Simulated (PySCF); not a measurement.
Two species compared at the same levels of theory.

First species: C₆H₄F₃P.
Atom-mapped SMILES: `[F:1][C:2]([F:3])([F:4])[c:5]1[cH:6][cH:7][p:8][cH:9][cH:10]1` (hydrogens: H11 on C6; H12 on C7; H13 on C9; H14 on C10)

Structure used (GFN2-xTB), in Å, numbered top down from 1:
```
atom  x, y, z in Å
F1     2.3298    1.0868   -0.9483
C2     1.9162    0.2512    0.0227
F3     2.6277   -0.8750   -0.1188
F4     2.3218    0.8089    1.1826
C5     0.4304    0.0335   -0.0069
C6    -0.0800   -1.2569    0.0542
C7    -1.4310   -1.5247    0.0472
P8    -2.6975   -0.3403   -0.0315
C9    -1.7473    1.1123   -0.0907
C10   -0.3727    1.1680   -0.0733
H11    0.6170   -2.0824    0.1059
H12   -1.7401   -2.5608    0.0961
H13   -2.2910    2.0465   -0.1444
H14    0.1161    2.1324   -0.1169
```

Second species: 2,3-difluorobenzonitrile, C7H3F2N.
Geometry (GFN2-xTB, Å), atoms numbered from 1 in this order:
```xyz
13
C7H3F2N angstrom
N      3.6121    0.2025   -0.2400
C      2.4713    0.1458   -0.1647
C      1.0614    0.0475   -0.0707
C      0.4538   -1.2047    0.0377
C     -0.9208   -1.3044    0.1292
C     -1.7091   -0.1647    0.1159
C     -1.1114    1.0793    0.0087
F     -1.8750    2.1805   -0.0045
C      0.2699    1.1972   -0.0847
F      0.8369    2.4034   -0.1893
H      1.0752   -2.0868    0.0466
H     -1.3851   -2.2742    0.2124
H     -2.7836   -0.2208    0.1857
```

Levels: PBE0/def2-SVPD for dipole moment, HOMO energy, LUMO energy, HOMO–LUMO gap, static isotropic polarisability and electronic spatial extent ⟨r²⟩ about the centre of nuclear charge; TDDFT PBE0/def2-SVPD for lowest singlet excitation; TDA PBE0/def2-SVPD for lowest triplet excitation (Tamm–Dancoff); GFN2-xTB for rotational constant A and rotational constant C. Geometries: GFN2-xTB. All species are isolated and taken at one optimised geometry, non-relativistic unless stated; the electronic structure was computed with PySCF and density fitting.

Dipoles, sizes and rotational constants follow the conformer. The torsions of the flexible species, by atom-mapped SMILES:
- `[F:1][C:2]([F:3])([F:4])[c:5]1[cH:6][cH:7][p:8][cH:9][cH:10]1`: F1–C2–C5–C6 132°

```json
{"property": "dipole moment", "column X": "1.48 D", "column Y": "5.02 D"}
{"property": "HOMO energy", "column X": "-7.75 eV", "column Y": "-8.17 eV"}
{"property": "LUMO energy", "column X": "-2.18 eV", "column Y": "-2.09 eV"}
{"property": "HOMO–LUMO gap", "column X": "5.57 eV", "column Y": "6.08 eV"}
{"property": "lowest singlet excitation", "column X": "4.81 eV", "column Y": "5.04 eV"}
{"property": "lowest triplet excitation (Tamm–Dancoff)", "column X": "3.17 eV", "column Y": "3.76 eV"}
{"property": "static isotropic polarisability", "column X": "93.9 au", "column Y": "84.7 au"}
{"property": "electronic spatial extent ⟨r²⟩ about the centre of nuclear charge", "column X": "1695 bohr²", "column Y": "1318 bohr²"}
{"property": "rotational constant A", "column X": "2.715 GHz", "column Y": "2.273 GHz"}
{"property": "rotational constant C", "column X": "0.613 GHz", "column Y": "0.780 GHz"}
```

Problem. Which column belongs to which species?

Solution. Column X is the first species and column Y the second. The first has 14 atoms and 82 electrons, the second 13 and 70.

Problem. How does each property change from the first species to the second?

Solution. dipole moment +3.54 D; HOMO energy -0.42 eV; LUMO energy +0.09 eV; HOMO–LUMO gap +0.51 eV; lowest singlet excitation +0.23 eV; lowest triplet excitation (Tamm–Dancoff) +0.59 eV; static isotropic polarisability -9.2 au; electronic spatial extent ⟨r²⟩ about the centre of nuclear charge -377 bohr²; rotational constant A -0.442 GHz; rotational constant C +0.167 GHz.

On the first: The vertical singlet–triplet gap S1 − T1 is 1.64 eV (TDDFT singlet less Tamm–Dancoff triplet; S1: HOMO−1→LUMO, weight 0.99; T1: HOMO→LUMO, weight 0.94). No computed singlet falls in the visible range (750 to 380 nm, 1.65 to 3.26 eV); S1 lies 1.55 eV above its blue end.

On the second: S1 lies 1.04 eV below the HOMO–LUMO gap; its leading configuration is HOMO→LUMO, weight 0.79. The 6 singlets span 5.04 to 6.94 eV, and their oscillator strengths add up to 1.07.

Two timed runs behind this (TDDFT PBE0/def2-SVPD; inputs of 13 to 14 atoms) took 40 s of wall time each, on one thread of Arm Neoverse V2 (where recorded). Some hosts were shared with other jobs.
